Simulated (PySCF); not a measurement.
H$_{3}$BF$_{3}$N, charge -1, doublet, at the geometry of the source list (a state made from the parent by changing its charge; the spin is typed, not shown lowest) (in this run its highest filled SCF level lies above zero, so its values depend strongly on the basis, on diffuse functions most of all); M06L/6-31G in PySCF.

PySCF was given this input:
```python
from pyscf import gto, scf, dft

mol = gto.Mole()
mol.atom = '''
    B    -0.10450000    0.52980000    0.66980000
    F     1.15300000    0.88640000    1.00610000
    F    -0.73210000   -0.22820000    1.59350000
    F    -0.85430000    1.53830000    0.17730000
    N     0.10540000   -0.53430000   -0.67550000
    H    -0.51130000   -0.22850000   -1.42320000
    H    -0.13300000   -1.47620000   -0.37730000
    H     1.07680000   -0.48730000   -0.97070000
'''
mol.basis = '6-31g'
mol.charge = -1
mol.spin = 1
mol.verbose = 5
mol.build()

mf = dft.UKS(mol)
mf.xc = 'm06l'
mf.grids.level = 7
mf.kernel()
```

What does PySCF print? Leave out banner, timings and long lists.


```
PySCF version 2.14.0

[INPUT] verbose = 5
[INPUT] max_memory = 4000
[INPUT] num. atoms = 8
[INPUT] num. electrons = 43
[INPUT] charge = -1
[INPUT] spin (= nelec alpha-beta = 2S) = 1
[INPUT] symmetry False subgroup None
[INPUT] Mole.unit = angstrom
[INPUT] Symbol           X                Y                Z      unit          X                Y                Z       unit  Magmom
[...]
[INPUT] ---------------- BASIS SET ----------------
[INPUT] l, kappa, [nprim/nctr], expnt,             c_1 c_2 ...
[INPUT] H
[...]
                                2.8253937         0.23472695
                                0.6401217         0.81375733
[...]
[INPUT] F
[...]
                                1051.36609        0.0139160796
                                239.28569         0.0684053245
                                67.3974453        0.23318576
                                21.5199573        0.471267439
                                7.4031013         0.356618546
[...]
                                4.80830834        -0.146451658
                                1.34406986        1.12868858
[...]
                                4.80830834        0.345912103
                                1.34406986        0.722469957
[...]
[INPUT] B
[...]
                                310.64957         0.0142515
                                70.683033         0.0695516
                                19.86108          0.2325729
                                6.2993048         0.4670787
                                2.127027          0.3634314
[...]
                                1.1903377         -0.1307889
                                0.3594117         1.1309444
[...]
                                1.1903377         0.3078467
                                0.3594117         0.7434568
[...]
[INPUT] N
[...]
                                627.4579          0.013995
                                142.9021          0.068587
                                40.23433          0.232241
                                12.82021          0.46907
                                4.390437          0.360455
[...]
                                2.71628           -0.169118
                                0.772218          1.145852
[...]
                                2.71628           0.323907
                                0.772218          0.740895
[...]
nuclear repulsion = 191.968887723758
number of shells = 31
number of NR pGTOs = 122
number of NR cGTOs = 51
[...]
  -0.08867833   0.24592857   0.31626361   0.3162715    0.39572159
   0.44614246   0.45608482   0.45610284   0.66051905   0.73103241
   0.73108848   0.79657165   0.98331812   0.99161612   0.99164877
   1.09764332   1.09766422   1.14726199   1.38746663   1.38748164
   1.43503485   1.48460168   1.48461053   1.56911583   1.72425157
   1.73110517   1.73111577   1.76549084   2.32464423   2.32467448
   2.62482256]
multiplicity <S^2> = 0.7507728  2S+1 = 2.0007727
nelec by numeric integration = [21.99999999 21.        ]
E1 = -919.0848112677417  E2 = 346.2287212512233  Ecoul = 390.1628267217192  Exc = -43.9341054704959
cycle= 9 E= -380.88720229276  delta_E= -2.34e-10  |g|= 3.6e-06  |ddm|= 6.14e-05
  alpha mo_energy =
[-24.27579586 -24.2757639  -24.27575413 -13.96973931  -6.56119948
  -0.99403872  -0.95054775  -0.95051962  -0.65861163  -0.31278714
  -0.27537599  -0.27536608  -0.24429558  -0.24428923  -0.24410812
  -0.16023898  -0.16023596  -0.1361122   -0.13610007  -0.11807101
  -0.09464438   0.22565256   0.30624718   0.30625709   0.39871862
   0.44598683   0.46399061   0.46400793   0.67219992   0.73764736
   0.73770118   0.80076472   1.00029022   1.0057374    1.00576783
   1.11287466   1.1129028    1.15235062   1.38966533   1.38968081
   1.43681494   1.48880496   1.48881226   1.56995837   1.7361293
   1.73614102   1.74184681   1.77780453   2.33400569   2.33403691
   2.64357155]
  beta  mo_energy =
[-24.275428   -24.27539607 -24.27538629 -13.96201645  -6.56121503
  -0.99344866  -0.94996189  -0.94993358  -0.64282687  -0.31178462
  -0.26900274  -0.2689979   -0.24002891  -0.23546669  -0.23545527
  -0.15980942  -0.15980629  -0.13536389  -0.13535183  -0.11773608
  -0.08867892   0.24592725   0.31626242   0.31627016   0.395722
   0.44614207   0.45608492   0.45610289   0.66051906   0.73103252
   0.73108895   0.79657181   0.98331621   0.99161491   0.99164751
   1.09764157   1.0976623    1.14725948   1.38746725   1.38748218
   1.43503532   1.48460265   1.48461062   1.56911648   1.72425066
   1.73110577   1.73111626   1.76549129   2.32464435   2.32467527
   2.62482276]
multiplicity <S^2> = 0.75077277  2S+1 = 2.0007726
nelec by numeric integration = [21.99999999 21.        ]
E1 = -919.0848106559315  E2 = 346.2287206394161  Ecoul = 390.16282661703275  Exc = -43.93410597761666
Extra cycle  E= -380.887202292757  delta_E= 2.96e-12  |g|= 5.09e-06  |ddm|= 1.53e-05
converged SCF energy = -380.887202292757  <S^2> = 0.75077277  2S+1 = 2.0007726
```
